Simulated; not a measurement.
Reactions of CH$_{6}$ClFSi$_{2}$ (`FC([SiH3])[SiH2]Cl`).

Computed with an electronic-structure code on PBE0-D4/def2-TZVP structures; ΔE is electronic, products minus reactants. CBS: MP2 limit from def2 TZ/QZ plus the TZ coupled-cluster correction, frozen cores. This one scheme is used for every species. DFT in def2-TZVPP. def2 core potentials past Kr. For Ge, I, Sn outer-core shells are correlated without core-valence functions, which leaves a few kJ/mol of doubt a bond. Scalar relativity is left out up to krypton. Each species was taken in one conformer, which may not be the lowest.

| reaction | CCSD(T)/CBS(def2) (kcal/mol) |
| --- | --- |
| `FC([SiH3])[SiH2]Cl` + `CC[NH][GeH3]` → `CC[N]([GeH3])[SiH2]Cl` + `FC[SiH3]` | ? |
| `FC([SiH3])[SiH2]Cl` + `O[SiH](O)F` → `O[SiH](F)O[SiH2]Cl` + `FC[SiH3]` | -31.4 |
| `FC([SiH3])[SiH2]Cl` + `N[SiH3]` → `N[SiH2][SiH2]Cl` + `FC[SiH3]` | ? |
| `FC([SiH3])[SiH2]Cl` + `C[SiH]([SiH3])I` → `C[SiH]([SiH3])[SiH3]` + `FC(I)[SiH2]Cl` | 28.3 |
| `FC([SiH3])[SiH2]Cl` + `N[SiH2][SiH2][SiH3]` → `FC([SiH3])[SiH2][SiH3]` + `N[SiH2][SiH2]Cl` | 2.2 |
| `FC([SiH3])[SiH2]Cl` + `O=C=[N][AlH][F]` → `O=C=N[SiH2]Cl` + `[F][AlH][CH](F)[SiH3]` | 12.6 |
| `FC([SiH3])[SiH2]Cl` + `C[C@@H]1C[Si@@H]1F` → `F[SiH2]C(F)[SiH3]` + `C[C@H]1C[Si@H]1Cl` | -1.7 |
| `FC([SiH3])[SiH2]Cl` + `C=CN[SiH2]Cl` → `C=CN([SiH2]Cl)[SiH2]Cl` + `FC[SiH3]` | -16.5 |
| `FC([SiH3])[SiH2]Cl` + `[OH][SnH3]` → `Cl[SiH2][O][SnH3]` + `FC[SiH3]` | ? |
| `FC([SiH3])[SiH2]Cl` + `C=CC(=C)I` → `C=CC(=C)[SiH3]` + `FC(I)[SiH2]Cl` | -2.3 |

Problem. Fill in the missing values. (Estimate.)

Solution. The program gave: `FC([SiH3])[SiH2]Cl` + `CC[NH][GeH3]` → `CC[N]([GeH3])[SiH2]Cl` + `FC[SiH3]`: -21.4 kcal/mol; `FC([SiH3])[SiH2]Cl` + `N[SiH3]` → `N[SiH2][SiH2]Cl` + `FC[SiH3]`: -1.6 kcal/mol; `FC([SiH3])[SiH2]Cl` + `[OH][SnH3]` → `Cl[SiH2][O][SnH3]` + `FC[SiH3]`: -34.1 kcal/mol.

Largest T1 diagnostic: 0.016, for `O=C=[N][AlH][F]`.

Wall times of runs on species here (6 to 16 atoms): PBE0-D4/def2-TZVPP single point (25 runs), 0.6 to 5.5 s each on 2 to 4 threads, plus one NVIDIA H100 GPU for 3 of the runs; PBE0-D4/def2-TZVP vibrational analysis (16 runs), 15 s to 4.6 min each on 2 to 4 threads, plus one NVIDIA H100 GPU for 3 of the runs. They ran on various AMD EPYC, Arm Neoverse and Intel Xeon processors (where recorded). Some hosts and some GPUs were shared, so the times are rough. The program was a development build.
